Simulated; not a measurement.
Species: the barium ion Ba4+. Configuration: [Kr] 4d10 5s1.5 5p4 6p0.5 (fractional occupations, a model configuration).

Method: Dirac Kohn-Sham, SOGGA, spin-unpolarised, spherical densities, finite nucleus; open shells are shared between the two j in proportion to 2j + 1; Fermi nuclear charge, rms radius 4.8378 fm; computed with a radial shooting solver on a logarithmic mesh with Libxc functionals.

Energy parts (hartree):
total: -8130.8194
kinetic: 8678.8543
electron-nucleus: -19695.4056
Hartree: 3078.8590
exchange-correlation: -193.1270

Orbitals (lengths in bohr, moments of r in powers of bohr; <r^-3> diverges for s and p1/2; r(90%) holds 90 % of the orbital's charge):
| orbital | occ. | eigenvalue (hartree) | r(90%) | <r^-3> | <r> |
|---|---|---|---|---|---|
| 1s1/2 | 2 | -1369.031 | 0.0461 | - | 0.02559 |
| 2s1/2 | 2 | -217.6905 | 0.170 | - | 0.1093 |
| 2p1/2 | 2 | -205.1919 | 0.151 | - | 0.09195 |
| 2p3/2 | 4 | -191.1727 | 0.159 | 6292 | 0.09794 |
| 3s1/2 | 2 | -47.22281 | 0.429 | - | 0.2918 |
| 3p1/2 | 2 | -41.97224 | 0.423 | - | 0.2816 |
| 3p3/2 | 4 | -39.26230 | 0.440 | 1246 | 0.2935 |
| 3d3/2 | 4 | -30.03757 | 0.415 | 202.5 | 0.2644 |
| 3d5/2 | 6 | -29.45964 | 0.420 | 185.5 | 0.2681 |
| 4s1/2 | 2 | -10.54211 | 0.968 | - | 0.6734 |
| 4p1/2 | 2 | -8.63126 | 1.01 | - | 0.6959 |
| 4p3/2 | 4 | -8.06329 | 1.05 | 262.0 | 0.7230 |
| 4d3/2 | 4 | -4.93618 | 1.19 | 34.71 | 0.7905 |
| 4d5/2 | 6 | -4.83907 | 1.20 | 31.52 | 0.8002 |
| 5s1/2 | 1.5 | -2.68346 | 2.22 | - | 1.561 |
| 5p1/2 | 1.33333 | -2.14124 | 2.45 | - | 1.713 |
| 5p3/2 | 2.66667 | -2.04597 | 2.54 | 44.13 | 1.774 |
| 5d3/2 | 0 | -1.27275 | 3.26 | 4.521 | 2.241 |
| 5d5/2 | 0 | -1.26015 | 3.29 | 4.133 | 2.262 |
| 6s1/2 | 0 | -1.06036 | 4.54 | - | 3.245 |
| 6p1/2 | 0.166667 | -0.89139 | 5.07 | - | 3.621 |
| 6p3/2 | 0.333333 | -0.86698 | 5.20 | 11.40 | 3.718 |
| 7p1/2 | 0 | -0.49392 | 8.52 | - | 6.155 |
| 7p3/2 | 0 | -0.48302 | 8.69 | 5.122 | 6.279 |

The highest occupied level is 6p3/2 at -23.592 eV. The configuration is held as typed, so some empty levels lie below it. The electron density at the nucleus is 3.222e+05 e/bohr^3. Summed over all electrons, <r^2> = 38.98 bohr^2, which gives a Langevin (diamagnetic) susceptibility term of -30.9 x 10^-6 cm^3/mol. The density falls to 0.001 e/bohr^3 at r = 4.00 bohr.

Run time: the run behind this took 0.2 s (wall time) on one thread (processor not recorded).
